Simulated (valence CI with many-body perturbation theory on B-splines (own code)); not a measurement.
# Valence orbitals of Cm³⁰⁺

Level of theory: configuration interaction combined with many-body perturbation theory (CI+MBPT): six valence electrons over a frozen Dirac-Fock core [Kr] 4d10 4f14, radial functions for each j: 9 s, 9 p, 8 d, 6 f, 3 g, 1 h, with the one-electron correlation potential Σ1 (screened to all orders), the two-electron term Σ2, the three-electron term Σ3, Breit, model QED; selected single and double excitations, second order for the rest, scaled by the run's own slope (own B-spline code, finite nucleus).

The last digits are not significant, and no measured levels were compared; by estimate large intervals hold to a few tenths of a per cent, small ones and those within an open d or f shell to about a per cent. Among the levels kept, up to 320 cm⁻¹ of a level comes from second order outside the variational space, and about a tenth of that is noise between levels of different J, which matters for small intervals. The list stops below the first excitations out of the core.

These are the spectroscopic orbitals of the CI (the correlating ones are not listed), shaped by the core and the other valence electrons. h is the expectation value of the core's Dirac-Fock operator, without the valence repulsion; Σ1 is computed up to l = 3 at one energy for each symmetry, that of its lowest orbital but kept below the first core excitation, so for empty shells it is not the orbital's own correlation shift; Breit and QED include the response of the core.

| Orbital | h (hartree) | Σ1 (cm⁻¹) | Breit (cm⁻¹) | QED (cm⁻¹) | ⟨r⟩ (bohr) |
| --- | --- | --- | --- | --- | --- |
| 5s1/2 | -48.875 | -25104 | 9908 | 7964 | 0.5801 |
| 6s1/2 | -29.675 | -8289 | 4377 | 3536 | 0.9664 |
| 7s1/2 | -19.995 | -3899 | 2270 | 1867 | 1.452 |
| 8s1/2 | -14.405 | -2204 | 1356 | 1118 | 2.032 |
| 5p1/2 | -46.037 | -24906 | 15036 | 1032 | 0.5920 |
| 6p1/2 | -28.242 | -8265 | 6638 | 457 | 0.9949 |
| 7p1/2 | -19.182 | -3982 | 3499 | 247 | 1.493 |
| 8p1/2 | -13.899 | -2279 | 2117 | 150 | 2.085 |
| 5p3/2 | -42.398 | -18998 | 7128 | 1327 | 0.6473 |
| 6p3/2 | -26.503 | -6836 | 3285 | 613 | 1.064 |
| 7p3/2 | -18.207 | -3413 | 2066 | 339 | 1.576 |
| 8p3/2 | -13.296 | -1993 | 1268 | 208 | 2.183 |
| 5d3/2 | -37.978 | -16304 | 5313 | -303 | 0.6746 |
| 6d3/2 | -24.225 | -6242 | 2517 | -141 | 1.121 |
| 7d3/2 | -16.888 | -3279 | 1439 | -79.7 | 1.656 |
| 5d5/2 | -37.298 | -15082 | 3411 | -12.1 | 0.6896 |
| 6d5/2 | -23.886 | -5885 | 1619 | -3.9 | 1.138 |
| 7d5/2 | -16.692 | -3110 | 949 | -1.6 | 1.677 |
| 5f5/2 | -31.892 | -12125 | 1445 | -261 | 0.7339 |
| 6f5/2 | -21.14 | -5278 | 780 | -136 | 1.216 |
| 5f7/2 | -31.714 | -11707 | 596 | -154 | 0.7396 |
| 6f7/2 | -21.048 | -5102 | 309 | -80.5 | 1.223 |
| 5g7/2 | -26.787 |  | 247 | -41.7 | 0.7757 |
| 5g9/2 | -26.77 |  | -62.5 | -19.0 | 0.7769 |

Among the shells of the start configuration 5s2 5p4, Σ1 is largest in size for 5s1/2, where it is 0.23 % of h.

Lowest root of each symmetry, sizes in configuration state functions:

```tsv
J	Parity	Roots	Reference	Variational	Second order	Change by selected CI (cm⁻¹)	Change by second order (cm⁻¹)
0	even	3	24	20241	816775	-15904	-23
1	even	2	46	47272	2035139	-14315	-49
2	even	3	65	44919	2917781	-14431	-46
0	odd	3	19	35311	907874	-24150	-30
1	odd	5	51	58255	2904108	-24282	-92
2	odd	5	66	54592	3965250	-24072	-205
3	odd	3	66	53437	3953933	-25099	-160
4	odd	2	56	52289	4012037	-24824	-131
```

Time and hardware: the calculation behind this took 8.6 min of wall time on one thread of Intel Xeon at 2.3 GHz. The host was shared, so the time is rough.
